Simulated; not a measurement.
Th, configuration [Rn] 6d3 7s1 (not the ground configuration). Method: scalar-relativistic Kohn-Sham, PBE, spin-unpolarised, spherical densities, finite nucleus; Fermi nuclear charge, rms radius 5.7848 fm; computed with a radial shooting solver on a logarithmic mesh with Libxc functionals.

Normalised radial functions P(r) = r R(r), r in bohr:

r              6s       6p
0.001462   0.0774   0.0036
0.001715   0.0848   0.0046
0.002013   0.0924   0.0059
0.002362   0.1001   0.0076
0.002772   0.1074   0.0098
0.003253   0.1142   0.0126
0.003817   0.1199   0.0162
0.00448    0.1240   0.0207
0.005257   0.1257   0.0263
0.006169   0.1242   0.0333
0.007239   0.1186   0.0419
0.008496   0.1079   0.0523
0.00997    0.0910   0.0646
0.0117     0.0673   0.0788
0.01373    0.0363   0.0947
0.01611   -0.0017   0.1118
0.01891   -0.0451   0.1288
0.02219   -0.0910   0.1439
0.02604   -0.1348   0.1548
0.03056   -0.1699   0.1579
0.03586   -0.1884   0.1495
0.04208   -0.1820   0.1258
0.04938   -0.1441   0.0840
0.05795   -0.0732   0.0243
0.068      0.0246  -0.0490
0.0798     0.1326  -0.1253
0.0944     0.2276  -0.1908
0.1108     0.2669  -0.2183
0.13       0.2292  -0.1934
0.1526     0.1074  -0.1088
0.179     -0.0739   0.0241
0.2101    -0.2568   0.1710
0.2465    -0.3653   0.2812
0.2893    -0.3363   0.3039
0.3395    -0.1544   0.2114
0.3984     0.1278   0.0185
0.4676     0.4014  -0.2152
0.5487     0.5432  -0.4025
0.6439     0.4714  -0.4615
0.7556     0.1859  -0.3500
0.8867    -0.2260  -0.0867
1.041     -0.6283   0.2544
1.221     -0.8992   0.5755
1.433     -0.9793   0.7938
1.682     -0.8828   0.8675
1.973     -0.6769   0.8028
2.316     -0.4452   0.6453
2.718     -0.2511   0.4555
3.189     -0.1208   0.2831
3.743     -0.0489   0.1544
4.392     -0.0164   0.0731
5.154     -0.0044   0.0294
6.048     -0.0009   0.0099
7.098     -0.0001   0.0027
8.329     0.0000   0.0006
9.775     0.0000   0.0001
11.47     0.0000   0.0000
13.46     0.0000   0.0000

6s: eigenvalue -44.775 eV, 5 radial nodes at r = 0.0160, 0.0655, 0.168, 0.372, 0.815 bohr, <r> = 1.54 bohr, 90 % of the charge inside 2.18 bohr. 6p: eigenvalue -22.412 eV, 4 radial nodes at r = 0.0613, 0.174, 0.404, 0.925 bohr, <r> = 1.89 bohr, 90 % of the charge inside 2.72 bohr.

The calculation behind this needed 0.15 s on one thread (processor not recorded).
